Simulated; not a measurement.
Species: neutral antimony. Configuration: [Kr] 4d10 5s1 5p3 6p1 (not the ground configuration).

All-electron calculation, Dirac Kohn-Sham, PBE, spin-unpolarised, spherical densities, finite nucleus; open shells fill j = l - 1/2 first; Fermi nuclear charge, rms radius 4.6802 fm. Program: a radial shooting solver on a logarithmic mesh with Libxc functionals.

Energy parts (hartree):
total: -6482.79935
kinetic: 6840.49327
electron-nucleus: -15730.79666
Hartree: 2577.87880
exchange-correlation: -170.37475

Orbitals (lengths in bohr, moments of r in powers of bohr; <r^-3> diverges for s and p1/2):
[
 {"orbital": "1s1/2", "occ.": "2", "eigenvalue (hartree)": "-1113.110", "<r^-3>": "-", "<r>": "0.02842", "<1/r>": "54.32", "small-component weight": "3.52e-02"},
 {"orbital": "2s1/2", "occ.": "2", "eigenvalue (hartree)": "-169.5257", "<r^-3>": "-", "<r>": "0.1222", "<1/r>": "12.62", "small-component weight": "7.47e-03"},
 {"orbital": "2p1/2", "occ.": "2", "eigenvalue (hartree)": "-158.6154", "<r^-3>": "-", "<r>": "0.1033", "<1/r>": "12.61", "small-component weight": "7.49e-03"},
 {"orbital": "2p3/2", "occ.": "4", "eigenvalue (hartree)": "-149.3615", "<r^-3>": "4596", "<r>": "0.1087", "<1/r>": "11.70", "small-component weight": "7.14e-03"},
 {"orbital": "3s1/2", "occ.": "2", "eigenvalue (hartree)": "-33.42198", "<r^-3>": "-", "<r>": "0.3302", "<1/r>": "4.476", "small-component weight": "2.18e-03"},
 {"orbital": "3p1/2", "occ.": "2", "eigenvalue (hartree)": "-28.96180", "<r^-3>": "-", "<r>": "0.3208", "<1/r>": "4.385", "small-component weight": "2.12e-03"},
 {"orbital": "3p3/2", "occ.": "4", "eigenvalue (hartree)": "-27.25423", "<r^-3>": "865.3", "<r>": "0.3321", "<1/r>": "4.164", "small-component weight": "2.02e-03"},
 {"orbital": "3d3/2", "occ.": "4", "eigenvalue (hartree)": "-19.37848", "<r^-3>": "136.8", "<r>": "0.3033", "<1/r>": "4.012", "small-component weight": "1.91e-03"},
 {"orbital": "3d5/2", "occ.": "6", "eigenvalue (hartree)": "-19.02363", "<r^-3>": "127.3", "<r>": "0.3069", "<1/r>": "3.955", "small-component weight": "1.88e-03"},
 {"orbital": "4s1/2", "occ.": "2", "eigenvalue (hartree)": "-5.69274", "<r^-3>": "-", "<r>": "0.7907", "<1/r>": "1.770", "small-component weight": "5.98e-04"},
 {"orbital": "4p1/2", "occ.": "2", "eigenvalue (hartree)": "-4.18433", "<r^-3>": "-", "<r>": "0.8322", "<1/r>": "1.655", "small-component weight": "5.37e-04"},
 {"orbital": "4p3/2", "occ.": "4", "eigenvalue (hartree)": "-3.86861", "<r^-3>": "160.0", "<r>": "0.8613", "<1/r>": "1.584", "small-component weight": "5.08e-04"},
 {"orbital": "4d3/2", "occ.": "4", "eigenvalue (hartree)": "-1.48280", "<r^-3>": "18.14", "<r>": "1.019", "<1/r>": "1.309", "small-component weight": "3.65e-04"},
 {"orbital": "4d5/2", "occ.": "6", "eigenvalue (hartree)": "-1.43688", "<r^-3>": "16.70", "<r>": "1.032", "<1/r>": "1.290", "small-component weight": "3.57e-04"},
 {"orbital": "5s1/2", "occ.": "1", "eigenvalue (hartree)": "-0.65415", "<r^-3>": "-", "<r>": "2.147", "<1/r>": "0.6041", "small-component weight": "9.29e-05"},
 {"orbital": "5p1/2", "occ.": "2", "eigenvalue (hartree)": "-0.35218", "<r^-3>": "-", "<r>": "2.587", "<1/r>": "0.4961", "small-component weight": "6.31e-05"},
 {"orbital": "5p3/2", "occ.": "1", "eigenvalue (hartree)": "-0.32447", "<r^-3>": "13.95", "<r>": "2.691", "<1/r>": "0.4750", "small-component weight": "5.84e-05"},
 {"orbital": "6p1/2", "occ.": "1", "eigenvalue (hartree)": "-0.04457", "<r^-3>": "-", "<r>": "8.679", "<1/r>": "0.1407", "small-component weight": "5.48e-06"},
 {"orbital": "6p3/2", "occ.": "0", "eigenvalue (hartree)": "-0.04267", "<r^-3>": "0.9727", "<r>": "8.886", "<1/r>": "0.1372", "small-component weight": "5.25e-06"}
]

The highest occupied level is 6p1/2 at -1.213 eV. Summed over all electrons, <r^2> = 134.2 bohr^2, which gives a Langevin (diamagnetic) susceptibility term of -106 x 10^-6 cm^3/mol. The electron density at the nucleus is 2.089e+05 e/bohr^3.

Timing: the run behind this needed 0.2 s (wall time) on one thread of Arm Neoverse N1. The host was shared with other jobs.
